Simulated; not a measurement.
Results of a calculation; reference values are marked as such.
Neutral nitrogen, configuration [He] 2p3 3s2 (not the ground configuration). Code: a radial shooting solver on a logarithmic mesh with Libxc functionals. Model: non-relativistic Kohn-Sham, HCTH/407, spin-polarised, spherical densities, point nucleus; open shells are filled with parallel spins first.

Normalised radial functions P(r) = r R(r), r in bohr:

```
   r/bohr * 1s up, o 1s down, + 3s up (the largest magnitude, 1.87, reaches the edge; | marks zero, & curves that meet)
  0.01887                             |+      &
  0.02705                             |+         &
  0.03877                             |+             &
  0.05557                             |+                 &
  0.07966                             | +                    &
   0.1142                             | +                       &
    0.165                             | +                        &
   0.2364                             |+                      &
   0.3389                             +                 &
   0.4858                           + |         &
   0.6963                          +  |   &
    1.006                          +  |&
    1.442                             &
    2.067                             &   +
    2.962                             &      +
    4.246                             &      +
    6.135                             &   +
    8.793                             & +
     12.6                             &
```

1s up: eigenvalue -406.31 eV, 0 radial nodes, <r> = 0.230 bohr, 90 % of the charge inside 0.413 bohr. 1s down: eigenvalue -404.66 eV, 0 radial nodes, <r> = 0.229 bohr, 90 % of the charge inside 0.410 bohr. 3s up: eigenvalue -3.565 eV, 2 radial nodes at r = 0.310, 1.47 bohr, <r> = 4.25 bohr, 90 % of the charge inside 6.46 bohr.

Run time: the calculation behind this took 0.94 s of wall time on one thread (processor not recorded).
